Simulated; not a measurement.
fac-ScBr3(THF)3 (C12H24Br3O3Sc), relaxed as a singlet with RKS r2SCAN-D4/def2-SVP, starting from the GFN2-xTB geometry. Force threshold 0.03 eV/Å.

Single mean-field runs in def2-SVP are fitted with def2-universal-jkfit. Another isomer (singlet) lies 0.15 eV lower at PBE0-D4/def2-TZVP; other spin states weren't run for this one.

Start:

```
atom    x (Å)    y (Å)    z (Å)
 Br1   3.5521   0.0080  -1.1097
 Br2   0.7511   2.5308  -2.6245
 Br3   1.9583   2.9159   1.2333
  C4  -2.0549   0.9107  -0.7604
  C5  -3.3106   1.6520  -0.3234
  C6  -2.7859   3.0823  -0.2549
  C7  -1.3812   2.8802   0.3046
  C8   0.1022  -0.0909   2.3855
  C9   0.5363  -0.9551   3.5609
 C10   2.0370  -0.6841   3.5730
 C11   2.3614  -0.6117   2.0842
 C12   0.4817  -2.0995  -1.0248
 C13   0.0715  -3.0419  -2.1476
 C14   0.7672  -2.3866  -3.3360
 C15   0.5936  -0.9023  -3.0299
 O16  -0.9614   1.5462  -0.0813
 O17   1.1473  -0.1974   1.4067
 O18   0.4695  -0.7798  -1.5896
Sc19   1.3691   1.1903  -0.5478
 H20  -2.0538  -0.1484  -0.4893
 H21  -1.9122   1.0106  -1.8450
 H22  -4.1266   1.5274  -1.0300
 H23  -3.6330   1.3124   0.6620
 H24  -2.7319   3.5101  -1.2559
 H25  -3.3842   3.7311   0.3787
 H26  -0.6745   3.6161  -0.0927
 H27  -1.3687   2.9280   1.3999
 H28  -0.8320  -0.4179   1.9216
 H29   0.0078   0.9577   2.6992
 H30   0.0413  -0.6686   4.4847
 H31   0.3364  -2.0081   3.3571
 H32   2.2405   0.2758   4.0472
 H33   2.6107  -1.4584   4.0747
 H34   3.1607   0.1070   1.8767
 H35   2.6475  -1.5904   1.6816
 H36  -0.2013  -2.1096  -0.1712
 H37   1.4985  -2.3355  -0.6826
 H38   0.4000  -4.0616  -1.9670
 H39  -1.0113  -3.0309  -2.2810
 H40   1.8256  -2.6464  -3.3406
 H41   0.3298  -2.6557  -4.2934
 H42   1.4488  -0.3127  -3.3758
 H43  -0.3225  -0.4987  -3.4769
```

| step | energy (eV) | largest force component (eV/Å) | SCF passes |
| --- | --- | --- | --- |
| 1 | -249770.6363 | 0.568 | 19 |
| 2 | -249770.8801 | 0.328 | 21 |
| 3 | -249770.9172 | 0.180 | 20 |
| 4 | -249770.9258 | 0.084 | 20 |
| 5 | -249770.9293 | 0.022 | 21 |
| 6 | -249770.9321 | 0.047 | 20 |
| 7 | -249770.9342 | 0.048 | 19 |
| 8 | -249770.9354 | 0.033 | 19 |
| 9 | -249770.9358 | 0.029 | 20 |

Force components are those of the run's own axes.

End:

Cartesian coordinates in Å:
```
Br 3.454 0.033 -1.250
Br 0.710 2.614 -2.482
Br 2.057 2.785 1.237
C -1.984 0.803 -0.703
C -3.220 1.615 -0.359
C -2.640 3.027 -0.292
C -1.317 2.796 0.416
C 0.027 -0.153 2.244
C 0.517 -0.916 3.462
C 2.009 -0.589 3.438
C 2.331 -0.678 1.957
C 0.390 -2.018 -0.915
C 0.097 -2.973 -2.059
C 0.812 -2.278 -3.217
C 0.477 -0.818 -2.969
O -0.903 1.450 0.015
O 1.101 -0.269 1.277
O 0.357 -0.699 -1.515
Sc 1.285 1.121 -0.514
H -2.024 -0.250 -0.386
H -1.756 0.849 -1.782
H -4.015 1.498 -1.110
H -3.626 1.312 0.623
H -2.452 3.410 -1.309
H -3.279 3.747 0.241
H -0.524 3.498 0.125
H -1.414 2.797 1.517
H -0.890 -0.558 1.788
H -0.121 0.917 2.468
H 0.008 -0.596 4.384
H 0.352 -2.001 3.337
H 2.178 0.442 3.791
H 2.625 -1.272 4.041
H 3.138 -0.008 1.632
H 2.563 -1.707 1.630
H -0.348 -2.041 -0.098
H 1.399 -2.182 -0.498
H 0.468 -3.989 -1.856
H -0.989 -3.034 -2.249
H 1.902 -2.426 -3.135
H 0.486 -2.619 -4.211
H 1.251 -0.116 -3.306
H -0.494 -0.522 -3.406
```

By distances, no bond broke or formed. The bond that changes most is O17–Sc19, from 2.41 to 2.27 Å (atoms count from 1).

The force fell under the threshold at step 5, but the optimiser went on and released 0.007 eV more. No frequencies were taken in this run, so the end may be a saddle point.

Run time 34 s (4 threads of AMD EPYC 7R13 on a shared host and a share (37 GiB) of an NVIDIA H100 80GB HBM3), peak host memory 1 GiB.
